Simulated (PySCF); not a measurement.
A GIAO shielding run with PySCF (density fitting, non-relativistic, gas phase) on `O=C(O)[C@@H]1C=C[C@H](Cl)[C@H]1[SiH3]`, C6H9ClO2Si:

```
$ OMP_NUM_THREADS=1 python probes_run.py task.json out

{"job": {"kind": "nmr", "xc": "PBE0", "basis": "pcSseg-1"}, "charge": 0, "multiplicity": 1}
O      1.990556     0.847234    -1.488522
C      1.964986     0.345387    -0.399202
O      3.074951     0.050139     0.287504
C      0.717193    -0.028274     0.373940
C      0.617937    -1.517184     0.566663
C     -0.564800    -1.984965     0.207464
C     -1.461883    -0.906640    -0.302543
Cl    -2.116060    -1.346433    -1.918978
C     -0.579366     0.348493    -0.367556
Si    -1.406957     1.926400     0.304517
H      3.864260     0.280737    -0.227808
H      0.804764     0.453888     1.355102
H      1.439114    -2.081239     0.971797
H     -0.891710    -3.008521     0.252751
H     -2.347340    -0.785283     0.327409
H     -0.303001     0.513843    -1.413326
H     -0.455517     3.030208     0.202451
H     -1.731355     1.677405     1.714203
H     -2.625575     2.194055    -0.453327
```

Hardware: 1 thread of an Arm Neoverse V1, shared host. The job also computes population analyses, field gradients, ring-centre shieldings.

Q: How large is the calculation?

A: 92 electrons, 229 basis functions and 1232 auxiliary functions.

Q: How long does it take, and how much memory does it need?

A: 60 s of wall time, with 14 SCF cycles and 5 response iterations; peak memory 1.1 GiB. Times on a shared host scatter by some tens of per cent.
